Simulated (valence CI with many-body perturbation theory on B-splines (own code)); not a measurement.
The numbers below are computed, except where a source is named.
Energy levels of Ra65+

Method: configuration interaction combined with many-body perturbation theory (CI+MBPT): five valence electrons over a frozen Dirac-Fock core [Ar], radial functions for each j: 7 s, 7 p, 8 d, 6 f, 4 g, 1 h, with the one-electron correlation potential Σ1 (screened to all orders), the two-electron term Σ2, the three-electron term Σ3, Breit, model QED; selected single and double excitations, second order for the rest (own B-spline code, finite nucleus).

The last digits are not significant, and no measured levels were compared; by estimate large intervals hold to a few tenths of a per cent, small ones and those within an open d or f shell to about a per cent. The list stops below the first excitations out of the core. Only levels of the ground parity were solved; by the run's estimate the other parity begins above the list, which can be wrong where configurations are misplaced.

Levels 1 to 13 of 13, with energies above the lowest level, (3d3/2^4 3d5/2) J=5/2. "Leading %" is the weight of the configuration and term that name the level; weights of strongly mixed levels are sums over their largest components and can fall short. In the jj column 3d3/2^4 stands for four electrons in 3d with j = 3/2.

```csv
No.,Configuration,Term,J,E (cm⁻¹),Leading %,Leading jj,Second component
1,3d⁵,²D,5/2,0,28,3d3/2^4 3d5/2 (99 %),22 % 3d⁵ ⁴P
2,3d⁵,⁶S,5/2,1178000,30,3d3/2^3 3d5/2^2 (98 %),24 % 3d⁵ ⁴P
3,3d⁵,⁴G,7/2,1286100,30,3d3/2^3 3d5/2^2 (100 %),27 % 3d⁵ ²F
4,3d⁵,²H,11/2,1291000,47,3d3/2^3 3d5/2^2 (100 %),28 % 3d⁵ ⁴G
5,3d⁵,⁴D,3/2,1311900,37,3d3/2^3 3d5/2^2 (100 %),26 % 3d⁵ ⁴P
6,3d⁵,²G,9/2,1356300,37,3d3/2^3 3d5/2^2 (99 %),23 % 3d⁵ ⁴F
7,3d⁵,²D,5/2,1401500,40,3d3/2^3 3d5/2^2 (99 %),22 % 3d⁵ ²F
8,3d⁵,²F,7/2,1442000,39,3d3/2^3 3d5/2^2 (99 %),37 % 3d⁵ ²G
9,3d⁵,²S,1/2,1456300,36,3d3/2^3 3d5/2^2 (98 %),34 % 3d⁵ ⁴P
10,3d⁵,²D,3/2,1640600,67,3d3/2^3 3d5/2^2 (98 %),16 % 3d⁵ ⁴F
11,3d⁵,⁶S,5/2,2452500,39,3d3/2^2 3d5/2^3 (98 %),26 % 3d⁵ ⁴G
12,3d⁵,⁴G,11/2,2537000,51,3d3/2^2 3d5/2^3 (100 %),48 % 3d⁵ ²I
13,3d⁵,⁴D,7/2,2541700,52,3d3/2^2 3d5/2^3 (100 %),43 % 3d⁵ ⁴G
```

The ionisation energy to 3d⁴ ³P0 of the next ion comes out as 7383.4 eV (NIST: 7380 ± 30 eV (theoretical)). All 13 levels together are meant to be complete up to 2549600 cm⁻¹.

Time and hardware: the calculation behind this needed 1.7 min (wall time) on one thread of Intel Xeon 6975P-C (Granite Rapids). The host was shared, so the time is rough.
